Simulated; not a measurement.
`F[BH][SnH2][SiH3]`. The species carries charge 0 and has multiplicity 1. Sn takes the def2 core potential.

Z-matrix (Å, degrees):
```
Sn
B 1 2.268
Si 1 2.568 2 110.9
H 1 1.711 2 110.0 3 119.2
H 1 1.710 2 111.9 3 -121.3
F 2 1.318 1 119.6 3 94.3
H 2 1.202 1 123.8 3 -84.0
H 3 1.487 1 110.1 2 58.1
H 3 1.487 1 110.1 2 -61.5
H 3 1.487 1 110.6 2 178.3
```

(1) List the harmonic frequencies (cm⁻¹, unscaled) at PBE0-D4/def2-TZVP. (Best estimate.)

(2) Is this a minimum?

(3) Give the ideal-gas thermochemistry at 298.15 K and 1 bar (rigid rotor, harmonic oscillator; point group C1, symmetry number 1).

Answers

(1) The calculation gave: 30, 67, 87, 196, 289, 304, 402, 432, 520, 563, 589, 707, 761, 859, 939, 940, 1099, 1305, 1920, 1925, 2214, 2228, 2230, 2577.

(2) Yes, all 24 modes are real.

(3) Zero-point energy 138.7 kJ/mol; H(298) − E = 162.7 kJ/mol; entropy 388.6 J/(mol·K), of which translation 173.8, rotation 117.5, vibration 97.3; G(298) − E = 46.9 kJ/mol. Modes under 100 cm⁻¹ are hindered rotations or soft bends, so the harmonic entropy is rough.

Wall-clock times of runs on this molecule (10 atoms): PBE0-D4/def2-TZVP relaxation, 20 s; PBE0-D4/def2-TZVP vibrational analysis, 1.7 min. They ran on 4 threads of Intel Xeon 6975P-C. The hosts were shared with other jobs. The program was a development build.
